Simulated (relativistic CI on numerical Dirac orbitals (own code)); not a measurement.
Method of calculation: Dirac-Coulomb-Breit CI, orbitals from a KLI potential per configuration, QED by a radiative potential, unscaled Slater integrals (own radial code, finite nucleus).

The strongest absorption lines from the ground level of an ion, among the configurations computed and to levels below about 3290 eV (vacuum wavelength in nm, gf): 0.64987 (0.12), 0.87790 (0.74), 0.88947 (0.002), 0.95243 (0.63), 1.0393 (0.58), 2.5691 (3.4), 3.1852 (0.49), 3.7232 (0.0018).

Problem. Which ion is it?
A. No LVII
B. Bh LXII
C. No LV
D. Bk LII

Solution. A. No LVII has 46 electrons and the ground level 4s²4p⁶4d¹⁰ ¹S0; the strongest line goes to 4s²4p⁶4d⁹4f ¹P°1. The pattern of lines fixes the number of electrons, and along that sequence the line energies rise steadily with the charge (about as its square where n changes within one kind of shell, about linearly where n is kept but much faster in heavy ions where fine structure, which grows about as Z⁴, sets the gap, and irregularly where shells cross), which fixes Z. Configurations outside the model, such as inner-shell arrays, can give stronger lines. At this charge energies of transitions that change n are usually good to better than 1 %, and those within a shell (Δn = 0) to a few per cent.

LS names give the leading component of a level, which can be under half, so a name can repeat, a term be missing and a line seem to break the LS rules.

Run time: the run behind this took 3.3 s of wall time on one thread of Arm Neoverse N1. The host was shared with other jobs, which can slow a run.
